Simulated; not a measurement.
`C[S][ZnH]` + H₂ → `[ZnH2]` + CH₃SH at 298.15 K and 1 bar (hydrogenolysis of a Zn–S bond).

Program: an electronic-structure code. Geometries: PBE0-D4/def2-TZVP. ΔE: electronic, gas phase. CBS: MP2 limit from def2 TZ/QZ plus the TZ coupled-cluster correction, frozen cores. This one scheme is used for every species. Scalar relativity is left out up to krypton.

```tsv
species	CCSD(T)/CBS energy (Eh)	H − E (kJ/mol)	S (J/(mol·K))
`C[S][ZnH]`	-2216.62619	134.7	313.9
H₂	-1.17544	35.1	130.4
`[ZnH2]`	-1779.54550	39.9	200.9
CH₃SH	-438.22835	133.0	253.2
```

H − E and S are ideal-gas, rigid-rotor, harmonic terms from PBE0-D4/def2-TZVP. The MP2-based limit puts H₂ 0.8 mEh under its directly extrapolated value; such offsets cancel only in part. 1 Eh = 2625.50 kJ/mol, R = 8.31446 J/(mol·K).

Task: By hand: ΔE, ΔH, ΔS and ΔG.

Result: ΔE = (-1779.54550) + (-438.22835) − (-2216.62619) − (-1.17544) = 0.02778 Eh = 72.9 kJ/mol. Δ(H − E) = 39.9 + 133.0 − 134.7 − 35.1 = 3.1, so ΔH = 76.0 kJ/mol. ΔS = 200.9 + 253.2 − 313.9 − 130.4 = 9.8 J/(mol·K). ΔG = 76.0 − 298.15 × (9.8)/1000 = 73.1 kJ/mol.

Task: By hand: the equilibrium constant, and the temperature at which ΔG would vanish if ΔH and ΔS stayed fixed.

Result: log₁₀ K = −ΔG/(RT ln 10) = -12.8. ΔG = 0 at ΔH/ΔS = 7755 K, far beyond where these terms or the molecules hold.

The number of gas molecules stays the same, so ΔS is small and ΔH decides. A doubt of 5 kJ/mol in ΔE shifts log₁₀ K by 0.9 here. These are equilibria of isolated gas molecules and say nothing of rates. Largest T1 diagnostic: 0.016 (customary marks: 0.02 for closed shells, 0.045 for open ones).

Wall-clock times of runs on species here (2 to 7 atoms): PBE0-D4/def2-TZVP relaxation (4 runs), 0.15 to 11 s each; PBE0-D4/def2-TZVP vibrational analysis (4 runs), 0.15 to 43 s each. They ran on 2 to 4 threads of Arm Neoverse V2 or Intel Xeon 6975P-C (where recorded). Some hosts were shared with other jobs. The program was a development build.
